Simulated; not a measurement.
A made-up structure of C2H5BN (charge +1), singlet:

B1  (-0.994, 1.570, -1.462)
C2  (-0.197, 0.804, -0.650)
C3  (0.653, 0.164, 0.088)
N4  (0.216, -1.060, 0.843)
H5  (-1.700, 2.203, -2.148)
H6  (1.704, 0.379, 0.265)
H7  (0.753, -1.887, 0.561)
H8  (-0.548, 2.562, -1.088)
H9  (0.339, -0.942, 1.853)
(Å)

It is relaxed with PBE-D4/def2-SVP and then PBE0-D4/def2-TZVP. Atoms count as bonded within 1.22 times the sum of their covalent radii (H–H: 0.88 Å). The end point is not checked to be a true minimum.

Question: Does its bonding change? (A judgement: the text doesn't fix the answer.)

Answer: The calculation gives: Yes. Formed: C2–H8; broken: B1–H8.

Where it ends: The first stage lowers the energy by 4.07 eV in 16 steps. It ends as C₂H₅BN ([BH][CH][CH][NH2]), total charge +1:
```xyz
9
angstrom
B -1.2738 1.4250 -1.0653
C 0.0676 1.2190 -0.7084
C 0.7731 0.2669 0.0313
N 0.2903 -0.7809 0.6384
H -2.3687 1.6710 -1.4078
H 1.8482 0.3896 0.1276
H 0.9017 -1.4030 1.1465
H 0.6803 2.0234 -1.1340
H -0.6911 -1.0186 0.6332
```

Labels in which every atom is bracketed show which atoms are joined, not bond orders.

For scale, one of the runs: PBE0-D4/def2-TZVP relaxation, 154 basis functions, launched by `dft run in.yaml --threads 2 --pin off --events-out ev --progress --plain --max-ram 4352MiB`. The run took about 19 s on 2 CPU threads of an Arm Neoverse V2 (shared host).
